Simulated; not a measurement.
# Match the barriers

Saddle point of CH7FGaN, singlet (CH₆GaN ([CH3][GaH][NH2]) + HF → CH₅FGaN ([CH3][Ga]([NH2])[F]) + H₂; bonds formed: Ga1–F6, H2–H5; bonds broken: Ga1–H2, H5–F6), PBE0-D4/def2-TZVP structure:

```
11
angstrom
Ga 0.0064 0.0107 0.2294
H 1.0097 0.9759 1.3434
C 0.1509 0.5335 -1.6384
N -1.4320 -0.5762 1.1730
H 1.5445 0.1050 1.2676
F 1.6929 -0.9786 0.8382
H 1.2008 0.5744 -1.9304
H -0.2938 1.5181 -1.7959
H -0.3647 -0.1820 -2.2816
H -1.3111 -0.9630 2.0950
H -2.2035 -1.0176 0.6997
```

Basis: def2-TZVPP, with def2-QZVPP for the basis limit; cores frozen in the correlated methods. Filled d shells of the heavier atoms are correlated. The def2 sets are not built for correlating such inner shells, so the correlated values are less sure here. Extrapolation: Hartree–Fock as exp(−7.88 √X), correlation as X^−2.97. Four methods, as single points on the PBE0-D4 structures, gave these electronic barriers from the start structure: 15.6, 45.0, 58.9, 87.5 kJ/mol.

Problem. The methods were, in alphabetical order, BHLYP-D4, HF, PBE0-D4, SPW92. Which gave which? (A judgement: the text doesn't fix the answer.)

Solution. By the calculation: SPW92 15.6; PBE0-D4 45.0; BHLYP-D4 58.9; HF 87.5 kJ/mol. For comparison, CCSD(T) at an estimated basis limit (MP2 extrapolated from triple and quadruple zeta, plus CCSD(T) − MP2 in triple zeta) gives 54.8 kJ/mol.

T1 diagnostic: at most 0.013.

Labels in which every atom is bracketed show which atoms are joined, not bond orders.

For scale, one of the runs: CCSD(T)/def2-TZVPP, 239 basis functions, launched by `dft run in.yaml --threads 8 --pin off --events-out ev --progress --plain --max-ram 19148MiB`. Time: 21 s of wall clock on 8 CPU threads of an Intel Xeon 6975P-C; the host was shared. Peak host memory: 5.3 GiB.
